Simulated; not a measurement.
Results of a calculation; reference values are marked as such.
Species: Th12+. Configuration: [Xe] 4f14 5d10 (the NIST ground configuration). Code: a radial shooting solver on a logarithmic mesh with Libxc functionals. Model: non-relativistic Kohn-Sham, LDA (Slater exchange, Perdew-Wang correlation), spin-unpolarised, spherical densities, point nucleus; relativity is left out, which matters for an element this heavy.

Normalised radial functions P(r) = r R(r), r in bohr:

```
   r/bohr * 4s, o 4p, + 5p (the largest magnitude, 1.95, reaches the edge; | marks zero, & curves that meet)
 0.002148                             &  *
 0.002461                             &   *
  0.00282                             &   *
  0.00323                             &    *
 0.003701                             +o   *
  0.00424                             +o   *
 0.004858                             +o    *
 0.005566                             |&    *
 0.006377                             |+o    *
 0.007306                             |+o    *
  0.00837                             |+o    *
 0.009589                             | +o   *
  0.01099                             | + o *
  0.01259                             | +  o*
  0.01431                             |  + &
  0.01639                             |  +* o
  0.01878                             | * +   o
  0.02151                             *   +    o
  0.02465                           * |    +    o
  0.02824                        *    |    +    o
  0.03235                      *      |    +     o
  0.03706                    *        |    +     o
  0.04246                  *          |    +    o
  0.04865                  *          |   +   o
  0.05574                   *         |  +  o
  0.06386                     *       |+o
  0.07316                          *o+|
  0.08382                      o  +   | *
  0.09603                  o    +     |       *
     0.11              o       +      |            *
    0.125             o        +      |               *
   0.1433               o       +     |               *
   0.1641                   o     +   |            *
    0.188                          o  +     *
   0.2154                          *  |   + o
   0.2468                *            |       +      o
   0.2828        *                    |          +          o
    0.324   *                         |         +               o
   0.3712  *                          |      +                  o
   0.4252     *                       | +                     o
   0.4872          *             +    |                  o
   0.5582                * +          |             o
   0.6395             +       *       |        o
   0.7326          +              *   |    o
   0.8394           +               * | o
   0.9616              +             *|o
    1.093                 +           &
    1.252                     +       &
    1.435                        +    &
    1.644                           + &
    1.883                            +&
    2.157                             &
    2.472                             &
    2.832                             &
```

4s: eigenvalue -1193.1 eV, 3 radial nodes at r = 0.0214, 0.0801, 0.206 bohr, <r> = 0.377 bohr, 90 % of the charge inside 0.536 bohr. 4p: eigenvalue -1070.9 eV, 2 radial nodes at r = 0.0684, 0.197 bohr, <r> = 0.377 bohr, 90 % of the charge inside 0.542 bohr. 5p: eigenvalue -338.32 eV, 3 radial nodes at r = 0.0675, 0.188, 0.442 bohr, <r> = 0.811 bohr, 90 % of the charge inside 1.15 bohr.

Run time: the run behind this took 0.12 s of wall time on one thread (processor not recorded).
